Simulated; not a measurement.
PBE-D3(BJ) against CCSD(T) for [CaH3]−, multiplicity 1. Each level is taken at its own relaxed geometries (where no basis is named, def2-TZVPD; correlated levels with the program's default frozen cores; DFT functionals carry a dispersion term only where D3 is named; B3LYP without a tag has the VWN-RPA local term).

The structure compared is the lowest at CCSD(T) among those that both levels reach and that pass the checks made (modes over 15 cm⁻¹, clear bonding, no singlet with degenerate open orbitals and, where defined, T1 under 0.022 for singlets or 0.03 for open shells and <S²> within 0.1 of the pure value). Its geometry at CCSD(T):

```xyz
4

Ca     0.0000     0.0000     0.0000
H     -1.0765     0.0000     1.8646
H     -1.0765     0.0000    -1.8646
H      2.1530     0.0000     0.0000
```
Charge -1, spin multiplicity 1.

```tsv
quantity	B3LYP/6-31G*	PBE-D3(BJ)	B3LYP (VWN5)-D3(BJ)	MP2/6-31G*	MP2	CCSD(T)	PBE-D3(BJ) − CCSD(T)
mean Ca–H bond (Å)	2.135	2.135	2.135	2.178	2.143	2.153	-0.018
highest mode (cm⁻¹)	1145	1116	1140	1143	1152	1120	-4
harmonic zero-point energy (kcal/mol)	6.41	6.20	6.37	6.49	6.50	6.33	-0.13
```

The ab initio and DFT runs are restricted. Only some starts were tried; other isomers or loose complexes may lie lower. Modes are matched by rank, not by symmetry. 

CCSD(T) is a level with limits of its own, so these are differences from it and not errors. Atoms up to krypton are treated without relativity. Differences are taken before rounding.
MP2/6-31G*, MP2, CCSD(T): Frozen core orbitals: 5, fewer than the noble-gas cores hold.
Bonds are judged by distance (1.2 times the sum of covalent radii, 1.32 for bridging hydrogen, 1.5 where pieces are held stiffly; atoms across a flat four-ring of two O, N, S or halogen bridges, and doubly bridged s-block atoms, are not joined).
